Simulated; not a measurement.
PBE against PBE0 for InI2. Each level is taken at its own relaxed geometries (where no basis is named, def2-TZVP with def2 ECPs; DFT functionals carry a dispersion term only where D3 is named).

The structure compared is the lowest at PBE0 among those that both levels reach and that pass the checks made (modes over 15 cm⁻¹, clear bonding, no singlet with degenerate open orbitals and, where defined, T1 under 0.022 for singlets or 0.03 for open shells and <S²> within 0.1 of the pure value). Its geometry at PBE0:

```xyz
3

In     0.7367     0.3627     0.2595
I     -0.7066     1.6100    -1.6727
I     -0.0301    -1.9727     1.4132
```
Charge 0, spin multiplicity 2.

```tsv
quantity	PBE	r2SCAN	PBE0	PBE − PBE0
mean I–In bond of the doublet (Å)	2.756	2.716	2.715	+0.041
highest mode of the doublet (cm⁻¹)	187	200	201	-14
harmonic zero-point energy of the doublet (kcal/mol)	0.52	0.57	0.57	-0.05
```

Open shells are unrestricted. Only some starts were tried; other isomers or loose complexes may lie lower. Multiplicity 4 is left out (borderline bonding at PBE0). Modes are matched by rank, not by symmetry. The multiplicity alone is fixed; the levels may sit in different spatial states. 

PBE0 is itself an approximate functional, so these are differences between two approximations. Differences are taken before rounding.
Like structures have the same bonds, angles within 12° and torsions within 30°; open shells and d-metal species must also agree within 0.045 Å and 12 % in the top mode, and such a diatomic may not be both longer by over 0.015 Å and stiffer by over 3 % at one level, to screen out the grossest mismatches of electronic state.
Spin–orbit coupling is left out, which matters for heavy atoms.
Bonds are judged by distance (1.2 times the sum of covalent radii, 1.32 for bridging hydrogen, 1.5 where pieces are held stiffly; atoms across a flat four-ring of two O, N, S or halogen bridges, and doubly bridged s-block atoms, are not joined).
